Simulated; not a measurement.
Ideal-gas functions of `[NH]=[Nb]([NH2])([Cl])[Cl]` at 500 K and 1 bar, from a frequency run at PBE0-D4/def2-TZVP.

Molar mass 194.85 g/mol, point group Cs (symmetry number 1), electronic degeneracy 1, moments of inertia 218.37, 331.443, 409.672 u Å². Harmonic wavenumbers (cm⁻¹, unscaled): 105, 144, 151, 187, 243, 392, 408, 453, 502, 542, 560, 635, 730, 1033, 1544, 3556, 3640, 3674.

Use S(trans) = R[1.5 ln M + 2.5 ln T − 1.1517]; rotational temperatures θ = 24.2544 K / I; S(rot) = R[ln(√π/σ · √(T³/θAθBθC)) + 1.5]; for each mode x = 1.438777 ν̃/T, S = R[x/(eˣ − 1) − ln(1 − e⁻ˣ)] and H = RT x/(eˣ − 1); 1 cm⁻¹ = 0.0119627 kJ/mol; R = 8.31446 J/(mol·K).

Question: By hand: the entropy, in J/(mol·K).

Answer: Translation 185.4. Rotation: θ = 0.1111, 0.0732, 0.0592 K, giving 126.5. Vibration, mode by mode: 18.30, 15.70, 15.31, 13.57, 11.46, 7.74, 7.44, 6.68, 5.94, 5.41, 5.19, 4.37, 3.52, 1.77, 0.54, 0.00, 0.00, 0.00, in all 122.9. Electronic 0.0. Sum 434.8 J/(mol·K).

Question: By hand: H − E and G − E in kJ/mol, counted from the electronic energy.

Answer: Zero-point energy ½ × 18499 × 0.0119627 = 110.6; thermal vibration 31.5; translation, rotation and pV give 4 RT = 16.6. H − E = 158.7 kJ/mol, and G − E = 158.7 − 500 × 434.8/1000 = -58.7 kJ/mol.

Vibration gives 28 % of the entropy, 34.0 J/(mol·K) of it from the modes under 150 cm⁻¹: soft modes count most, and the harmonic formula is weakest for them. The sum counts one conformer and one mirror image; others add a mixing term.

Wall-clock times of runs on this molecule (8 atoms): PBE0-D4/def2-TZVP relaxation, 23 s; PBE0-D4/def2-TZVP vibrational analysis, 1.8 min. They ran on 4 threads of Arm Neoverse V2. The hosts were shared, and the program was a development build.
